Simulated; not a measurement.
`C[SiH](N)[TeH]` + `OBO` → `OB(O)[TeH]` + `C[SiH2]N`  (formal exchange of groups at a Te–Si bond)

Calculated with an electronic-structure code (gas phase, PBE0-D4/def2-TZVP geometries, no zero-point term in ΔE). CCSD(T)/CBS adds triple-zeta CCSD(T) − MP2 to the extrapolated MP2 energy (def2 sets, frozen cores). This one scheme is used for every species. DFT in def2-TZVPP. B3LYP here is the variant with VWN-RPA as its local correlation; programs differ in this. def2 core potentials past Kr. For Te outer-core shells are correlated without core-valence functions, which leaves a few kJ/mol of doubt a bond. One conformer a species, not always the lowest.

`C[SiH](N)[TeH]`:

Z-matrix (Å, degrees):
```
C
Si 1 1.862
H 1 1.092 2 110.9
H 1 1.095 2 110.7 3 -120.7
H 1 1.092 2 110.2 3 119.9
N 2 1.714 1 107.8 3 58.5
Te 2 2.507 1 113.7 3 -57.5
H 2 1.492 1 109.2 3 -174.4
H 6 1.007 2 120.6 1 33.5
H 6 1.006 2 121.2 1 -176.4
H 7 1.657 2 91.7 1 -98.6
```

`OBO`:

Cartesian coordinates in Å:
```
O 0.672 -0.186 -0.842
B -0.134 -0.202 0.258
O -0.741 0.942 0.652
H 1.056 -1.041 -1.042
H -0.327 -1.198 0.894
H -0.525 1.685 0.080
```

`OB(O)[TeH]`:

Cartesian coordinates in Å:
```
O -0.814 1.113 0.425
B -0.314 0.094 -0.310
O -0.915 -0.154 -1.499
Te 1.394 -1.134 0.355
H -0.366 1.260 1.258
H -0.549 -0.879 -2.006
H 1.563 -0.299 1.776
```

`C[SiH2]N`:

Z-matrix (Å, degrees):
```
C
Si 1 1.871
H 1 1.093 2 111.2
H 1 1.094 2 110.5 3 119.8
H 1 1.093 2 111.2 3 -120.4
N 2 1.720 1 116.4 3 60.2
H 2 1.489 1 108.4 3 -179.4
H 2 1.489 1 108.4 3 -60.3
H 6 1.007 2 120.7 1 73.7
H 6 1.007 2 120.7 1 -73.5
```

```tsv
level	ΔE (eV)
ωB97X-V	0.41
PBE	0.39
PBE0	0.41
B3LYP	0.39
MP2/def2-TZVPP	0.42
CCSD/def2-TZVPP	0.39
SCS-MP2/def2-QZVPP	0.42
HF/CBS(def2)	0.42
```

Question: What does CCSD(T)/CBS give? (Estimate.)

Answer: Computed: +0.43 eV. The listed levels differ from it by -0.02, -0.04, -0.02, -0.04, -0.01, -0.04, -0.01, -0.01 eV.

Largest T1 diagnostic among the species: 0.013.

The D4 term adds +0.04 eV with B3LYP and +0.03 eV with PBE0; it sums over pairs of atoms, weighted by their polarisabilities, and B3LYP, whose exchange is more repulsive, gets the larger term.

CCSD(T)/CBS has its own doubt, a few kJ/mol and more with outer-core shells, so smaller differences from it don't rank the levels.

Wall-clock times of runs on species here (6 to 11 atoms): PBE0-D4/def2-TZVPP single point (4 runs), 2.5 to 4.9 s each on 2 to 4 threads; wB97X-V/def2-TZVPP single point (4 runs), 7 to 8.6 s each on 2 to 4 threads; MP2/def2-QZVPP single point (3 runs), 17 to 18 s each on 2 to 4 threads; PBE0-D4/def2-TZVP relaxation (4 runs), 19 to 52 s each on 2 to 4 threads; CCSD(T)/def2-TZVPP single point (4 runs), 19 s to 2.7 min each on 2 to 4 threads; PBE0-D4/def2-TZVP vibrational analysis (2 runs), 92 to 96 s each on 2 threads. They ran on AMD EPYC 7R13 or Arm Neoverse V2 (where recorded). Some hosts were shared, so the times are rough. The program was a development build.
